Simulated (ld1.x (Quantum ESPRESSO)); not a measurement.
## Building the TM potential for Fm (Z = 100) (PBE, fully relativistic).

Fm, norm-conserving Troullier–Martins (Kleinman–Bylander form), made with ld1.x (Quantum ESPRESSO) 7.5 (PBE, fully relativistic). Core [Xe] 4f14, reference 5d10 5f12 6s2 6p6 6d0 7s1 7p0 (charge +1). Waves: 6s (bound): rc 1.90 bohr; 6p (bound): rc 1.85 bohr; 5d (bound): rc 1.20 bohr; 5f (bound): rc 1.25 bohr. Local part: the f channel. Core correction: none.

Open shells are filled in proportion to 2j + 1 (rel_dist='average').

Occupied shells without a wave of their own: 7s. They enter only through the test configuration that unscreens the potential.

All-electron outer shells of the reference configuration (PBE, scalar-relativistic, ld1.x):

```tsv
shell	level (eV)	outermost node (bohr)	outermost maximum (bohr)
5s	-444.04	0.32	0.54
5p	-288.90	0.36	0.61
5d	-143.30	0.37	0.68
6s	-66.94	0.66	1.14
6p	-31.75	0.76	1.39
5f	-11.80	0.37	0.82
7s	-9.57	1.50	3.03
6d	-6.22	0.91	2.24
7p	-5.14	1.96	4.29
```

(1) Does the generator finish with these settings?

Answers

(1) No. ld1.x (Quantum ESPRESSO) 7.5 stopped with "run_pseudo: Errors in PS-KS equation": the pseudo-atom solver did not find the valence states with the expected number of nodes, which is the usual sign of a ghost state. Before that it printed "Warning: n=2, l=0 expected 1 nodes, found 2".

Cost: the run behind this lasted 1.8 s of wall time on one thread (processor not recorded).
